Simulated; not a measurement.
Values are calculated unless marked as measured or tabulated.
All-electron atom: Dy2+ in [Xe] 4f8 5f2 (not the ground configuration). Level of theory: scalar-relativistic Kohn-Sham, PBE, spin-polarised, spherical densities, finite nucleus; open shells are filled with parallel spins first (spin-orbit coupling, left out, can overturn this in heavy ions); Fermi nuclear charge, rms radius 5.2218 fm (a radial shooting solver on a logarithmic mesh with Libxc functionals).

X-ray form factor f0, the Fourier transform of the density (f0(0) = 64):

| sin(theta)/lambda (1/angstrom) | f0 (electrons) |
|---|---|
| 0.05 | 62.698 |
| 0.1 | 60.051 |
| 0.15 | 57.263 |
| 0.2 | 54.293 |
| 0.25 | 51.101 |
| 0.3 | 47.869 |
| 0.4 | 41.923 |
| 0.5 | 36.967 |
| 0.6 | 32.866 |
| 0.8 | 26.428 |
| 1 | 21.795 |
| 1.25 | 18.033 |
| 1.5 | 15.643 |
| 2 | 12.105 |

Time and hardware: the run behind this took 0.36 s of wall time on one thread (processor not recorded).
